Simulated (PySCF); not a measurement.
Identify the unknown among the candidates.

All candidates are C4H9FO2Si.

* 1H NMR: chemical shifts (computed TMS as zero) by class: 5.18 (2 H), 4.51 (2 H), 1.63 (2 H), 1.09 (3 H) ppm [GIAO PBE0/pcSseg-1]
* Dipole: 2.66 D [CAM-B3LYP/def2-SVPD]
* NMR, other nuclei: isotropic shieldings of nuclei other than C and H, by class: -171 (1 O), 93 (1 O), 406 (1 F), 363 (1 Si) ppm [GIAO PBE0/pcSseg-1]
* UV, first state: lowest singlet excitation: 4.81 eV (258 nm, f = 0.003) [TDDFT CAM-B3LYP/def2-SVPD]
* Rotational structure: rotational constants A, B, C: 3.513, 0.792, 0.748 GHz [GFN2-xTB]
* UV, strongest line: among the 8 lowest singlet transitions: S7 at 8.35 eV (148 nm, f = 0.166) [TDDFT CAM-B3LYP/def2-SVPD]
* 13C NMR: chemical shifts (computed TMS as zero) by class: 183.5 (1 C), 67.6 (1 C), 27.0 (1 C), 13.2 (1 C) ppm [GIAO PBE0/pcSseg-1]
* Triplet: lowest triplet excitation (Tamm–Dancoff): 4.17 eV [TDA CAM-B3LYP/def2-SVPD]

Electronic properties: PySCF, gas phase, density fitting. Levels stand in brackets. One conformer (not necessarily the lowest) at the GFN2-xTB geometry, without solvent, vibrations or thermal averaging. Each NMR value is the plain mean over a class of atoms that symmetry, rotation or inversion makes alike.

Question: Which candidate is it?
A. `OCC[SiH2]O/C=C\F`
B. `CCCOC(=O)[SiH2]F`
C. `F[C@@H]1CC[C@H](O[SiH3])O1`

Answer: B. It is `CCCOC(=O)[SiH2]F`. Numbering: `[CH3:1][CH2:2][CH2:3][O:4][C:5](=[O:6])[SiH2:7][F:8]`. Its formula, C4H9FO2Si, gives 1 degree of unsaturation: 0 rings and 1 π bond in the structure found. 4 carbons fall into 4 classes; from least to most shielded: carbonyl carbon [C5] (183.5 ppm), sp3 carbon bound to oxygen [C3] (67.6 ppm), chain CH2 carbon [C2] (27.0 ppm), methyl carbon [C1] (13.2 ppm). Hydrogen classes from least to most shielded: 2 H on a fluorine-bound silicon, Si7 (5.18 ppm), 2 H on an sp3 carbon bound to oxygen, C3 (4.51 ppm, a mean of values up to 1.8 ppm apart in this geometry), 2 H on a chain CH2 carbon, C2 (1.63 ppm, a mean of values up to 0.6 ppm apart in this geometry), 3 H on a methyl carbon, C1 (1.09 ppm). The other shieldings belong to: -171 ppm, carbonyl oxygen [O6]; 93 ppm, oxygen singly bound to a carbonyl carbon [O4]; 406 ppm, silicon-bound fluorine [F8]; 363 ppm, fluorine-bound silicon [Si7]. The optimised geometry has point group C1 and is an asymmetric top.

The others, at the same levels:
- `OCC[SiH2]O/C=C\F` fails: its computed 13C shifts are 143.3 (1 C), 134.5 (1 C), 62.9 (1 C), 21.8 (1 C) ppm, 1H shifts are 6.53 (1 H), 5.84 (1 H), 5.27 (2 H), 4.16 (2 H), 1.20 (2 H), 0.63 (1 H) ppm and rotational constant A is 3.709 GHz (against 3.513 GHz).
- `F[C@@H]1CC[C@H](O[SiH3])O1` fails: its computed 13C shifts are 119.5 (1 C), 105.6 (1 C), 38.1 (1 C), 35.2 (1 C) ppm, 1H shifts are 6.32 (1 H), 5.75 (1 H), 4.86 (3 H), 2.49 (1 H), 2.26 (1 H), 2.25 (1 H), 1.86 (1 H) ppm and lowest singlet excitation is 7.61 eV (163 nm, f = 0.006) (against 4.81 eV).

Each candidate is one conformer, not necessarily the lowest. The conformers computed, where there is a choice (atom-mapped SMILES and torsion angles):
- `[CH3:1][CH2:2][CH2:3][O:4][C:5](=[O:6])[SiH2:7][F:8]`: C1–C2–C3–O4 -63°, C2–C3–O4–C5 -84°, C3–O4–C5–O6 0°, O4–C5–Si7–F8 84°

The conformers of `OCC[SiH2]O/C=C\F` and `F[C@@H]1CC[C@H](O[SiH3])O1` aren't listed.

Cost: 6 timed runs behind this (inputs of 17 atoms) needed 32 s to 3.7 min of wall time each (median 83 s), on one thread of Arm Neoverse V1 or Intel Xeon at 2.5 GHz. For example: PBE0/pcSseg-1 NMR shielding (3 runs), 32 s to 1.8 min each; TDDFT CAM-B3LYP/def2-SVPD (2 runs), 89 s to 3.7 min each. Each time covers all that its run computed. The hosts were shared with other jobs.
